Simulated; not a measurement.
Cu(amdMe)(CNtBu) (C9H18CuN3). Total charge 0; singlet. Geometry PBE-D4/def2-SVP, basis def2-TZVP.

```
atom   x (Å)   y (Å)   z (Å)
 Cu1   0.169   0.167  -0.836
  N2   1.143   1.362  -2.180
  C3   2.039   2.468  -2.368
  C4   0.602   0.678  -3.195
  C5   0.874   0.986  -4.650
  N6  -0.188  -0.322  -2.789
  C7  -0.861  -1.206  -3.698
  H8   2.961   2.212  -2.948
  H9   2.382   2.839  -1.381
 H10   1.575   3.345  -2.888
 H11   1.738   0.389  -5.015
 H12   1.122   2.053  -4.803
 H13   0.007   0.729  -5.288
 H14  -1.424  -1.970  -3.125
 H15  -0.172  -1.766  -4.380
 H16  -1.608  -0.696  -4.359
 C17  -0.159  -0.195   0.886
 N18  -0.381  -0.433   2.030
 C19  -0.655  -0.713   3.409
 C20  -2.092  -1.261   3.518
 C21   0.365  -1.763   3.896
 C22  -0.510   0.597   4.210
 H23  -2.203  -2.190   2.926
 H24  -2.330  -1.486   4.576
 H25  -2.824  -0.518   3.143
 H26   0.177  -2.000   4.962
 H27   1.399  -1.380   3.797
 H28   0.278  -2.696   3.306
 H29  -1.223   1.361   3.844
 H30   0.516   1.002   4.116
 H31  -0.718   0.407   5.282
```

| run | HOMO (eV) | LUMO (eV) |
| --- | --- | --- |
| A | -3.64 | -1.29 |
| B | -4.48 | -0.58 |
| C | -4.66 | -0.34 |
| D | -4.19 | -0.77 |
| E | -3.80 | -1.11 |

B3LYP takes the VWN-RPA correlation. Single mean-field runs in def2-TZVP are fitted with def2-universal-jkfit.

Task: The runs used B3LYP, PBE, PBE0, r2SCAN, r2SCANh. Estimate which is which.

Result: A PBE (0 % exact exchange); B B3LYP (20 % exact exchange); C PBE0 (25 % exact exchange); D r2SCANh (10 % exact exchange); E r2SCAN (0 % exact exchange). Exact exchange lowers occupied and raises empty levels; among semilocal functionals meta-GGAs tend to open the gap a little, and such runs are hard to tell apart. The gap grows from 2.36 eV (PBE) to 4.32 eV (PBE0).

Timing: 5 timed runs behind this (inputs of 31 atoms) needed 4.3 to 11 s of wall time each (median 6 s), on one NVIDIA H100 GPU, with 2 threads of AMD EPYC 7R13. Of these: PBE-D4/def2-TZVP single point, 11 s. Launch command: `dft run in.yaml --threads 2 --pin off --events-out ev --progress --plain --max-ram 32768MiB --backend cuda --devices 0, --max-vram 18GiB`. The hosts and some GPUs were shared, and the program was a development build.
